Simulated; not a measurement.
**Strength of the O–Si bond: C2H6OSi2 → C2H5Si2 + OH**

Species: C2H6OSi2 `O[SiH2]C#C[SiH3]`, singlet; C2H5Si2 `[SiH2]C#C[SiH3]`, doublet; OH, doublet. 

Shapes, held fixed at every level: PBE0-D4/def2-TZVP. Flexible molecules stand in one conformer, not always the lowest. Programs: an electronic-structure code. Electronic energies: no zero-point or thermal term.

Q: Estimate ΔE of this reaction.

A: B2PLYP/def2-TZVPP gives ΔE = +524.5 kJ/mol; the levels span +380.5 to +532.8. The median of the levels is +509.9. Hartree–Fock misses the correlation of the pair that is broken and comes out low. No measured value is set beside it here. Spin contamination: C2H5Si2 (⟨S²⟩ up to 0.88). Open shells run unrestricted unless RO is named. Core time is wall time times threads, on shared x86 and Arm servers, and rough.

```
                level                    kind  ΔE (kJ/mol) core time (sum over the molecules)
          HF/def2-SVP            Hartree–Fock       +380.5                                  –
    PBE-D4/def2-TZVPP                     GGA       +515.0                               17 s
  BHLYP-D4/def2-TZVPP           global hybrid       +503.7                               25 s
   PBE0-D4/def2-TZVPP           global hybrid       +509.9                               21 s
r2SCAN0-D4/def2-TZVPP           global hybrid       +500.5                               34 s
   wB97X-V/def2-TZVPP  range-separated hybrid       +532.8                               52 s
    B2PLYP/def2-TZVPP           double hybrid       +524.5                               34 s
```

Cost: 22 timed runs behind this (inputs of 2 to 11 atoms) took 0.41 to 11 s of wall time each (median 3.4 s), on 2 to 4 threads of AMD EPYC 7R13 or Arm Neoverse V1. For example: PBE-D4/def2-TZVPP single point (3 runs), 0.61 to 2.8 s each; wB97X-V/def2-TZVPP single point (3 runs), 0.86 to 11 s each. Each time covers all that its run computed. The hosts were shared, and the program was a development build.
